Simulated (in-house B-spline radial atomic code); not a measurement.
How numerical settings move a run on Pa³⁺, [Rn] 5f2. Computed with a B-spline radial code for spherical atoms: Dirac-Kohn-Sham BLYP, spherical fractional occupations, Fermi nucleus of rms radius 5.69952 fm.

Command:
```bash
python run_scf.py task.json out
```
Settings of the sound reference run:
```
Z                91
electrons        88
configuration    [Rn] 5f2
hamiltonian      dirac
method           b88,lyp
spin_polarised   False
nucleus          fermi
rms_radius       5.699522
mass_number      231
atomic_mass      231.0359
speed_of_light   137.036
knot_spacing     0.22
spline_order     8
gauss_points     12
box_radius       16.22
max_iterations   70
damping          0.5
damped_steps     3
diis_vectors     10
tolerance        1e-08
start            Thomas-Fermi
```

Cost of the run: 2.6 s on 1 thread of Arm Neoverse N1, with other jobs on the host.

It converges in 10 iterations to -27286.334531 hartree, with 5f7/2 at -23.5687 eV. The other runs change the listed settings, some to values that make no sense; their results aren't properties of the atom or ion. Radii are in bohr (the nuclear one in fm), a minus after a letter asks for a j subshell, and «unchanged» means within 1e-8 hartree. The run stops when the residual is below 10 × tolerance × max(1, Z/10), or a noise floor if that is larger, and the energy moves by less than 1e-8 × √|E| hartree; so very loose and very tight tolerances often act alike.

| changed settings | outcome |
| --- | --- |
| gauss_points = 6, box_radius = 0.65, max_iterations = 8 | converged in 8 iterations, energy +2.01e+03 hartree from the reference, 5f7/2 level +1.9e+03 eV (the program warns: 5f7/2 has a positive eigenvalue: unbound, held by the box; 4p3/2 has a positive eigenvalue: unbound, held by the box) |
| gauss_points = 5, box_radius = 2.43, max_iterations = 100, start = bare nucleus | converged in 10 iterations, energy +4.71e+00 hartree from the reference, 5f7/2 level +2.4e+01 eV (the program warns: 5f7/2 has a positive eigenvalue: unbound, held by the box; 5s1/2 reaches the box edge) |
| max_iterations = 5 | not converged after 5 iterations, last residual 9.6e-03, last energy +2.63e-03 hartree from the reference |
| tolerance = 1e-06 | converged in 9 iterations, energy unchanged, 5f7/2 level -1.9e-04 eV |
| electrons = 89, configuration = [Rn] 5f2 7p-1, max_iterations = 100 | converged in 10 iterations to -27286.8722 hartree, a different physical problem (warning: 7p1/2 reaches the box edge) |
| tolerance = 1e-13 | converged in 10 iterations, energy unchanged |
| max_iterations = 3 | not converged after 3 iterations, last residual 6.5e-02, last energy +1.33e-01 hartree from the reference |
| damped_steps = 1 | converged in 9 iterations, energy unchanged, 5f7/2 level -2.2e-05 eV |
| damped_steps = 30 | converged in 17 iterations, energy unchanged, 5f7/2 level -8.0e-07 eV |
| electrons = 89, configuration = [Xe] 4f14 5d10 5f2 6s2 6p7, max_iterations = 75 | stopped with error: shell 6p holds at most 6 electrons |
| max_iterations = 8, damped_steps = 30 | not converged after 8 iterations, last residual 7.5e-04, last energy +3.29e-06 hartree from the reference |
| box_radius = 0.97, max_iterations = 8, diis_vectors = 1, tolerance = 0.01 | not converged after 8 iterations, last residual 4.3e-03, last energy +4.44e+02 hartree from the reference |

Q: What happens with max_iterations = 2?

A: Not converged after 2 iterations, last residual 2.8e-01, last energy +1.85e+00 hartree from the reference.

Q: What happens with method = hf, spin_polarised = True?

A: Stopped with error: spin polarisation is not served with the Dirac Hamiltonian.

Q: What happens with knot_spacing = 1.4, gauss_points = 6, max_iterations = 5, start = bare nucleus?

A: Not converged after 5 iterations, last residual 4.0e-01, last energy +2.21e+03 hartree from the reference.

Q: What happens with damped_steps = 0?

A: Converged in 8 iterations, energy unchanged, 5f7/2 level +3.3e-05 eV.
